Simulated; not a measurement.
The numbers below are computed, except where a source is named.
Eu61+, configuration 1s1 2s1 (not the ground configuration). Code: a radial shooting solver on a logarithmic mesh with Libxc functionals. Model: scalar-relativistic Kohn-Sham, PBE, spin-polarised, spherical densities, finite nucleus; open shells are filled with parallel spins first (spin-orbit coupling, left out, can overturn this in heavy ions); Fermi nuclear charge, rms radius 5.1115 fm.

Radial electron density D(r) = 4 pi r^2 rho(r):

```
   r/bohr * D(r) (the largest magnitude, 39, reaches the edge; | marks zero)
0.0009887 |  *
 0.001217 |   *
 0.001511 |    *
 0.001875 |      *
 0.002309 |         *
 0.002865 |             *
 0.003528 |                  *
 0.004378 |                        *
 0.005434 |                              *
  0.00669 |                                      *
 0.008303 |                                             *
  0.01031 |                                                   *
  0.01269 |                                                      *
  0.01575 |                                                     *
  0.01954 |                                               *
  0.02406 |                                     *
  0.02986 |                          *
  0.03677 |                 *
  0.04563 |             *
  0.05664 |               *
  0.06973 |                 *
  0.08654 |                *
   0.1074 |           *
   0.1322 |     *
   0.1641 | *
   0.2037 *
   0.2508 *
   0.3113 *
```

D(r) has 2 maxima, at r = 0.0134, 0.0743 bohr, and minima at 0.0471 bohr, inside which lie 1.04 electrons.

Cost: the calculation behind this took 0.05 s on one thread (processor not recorded).
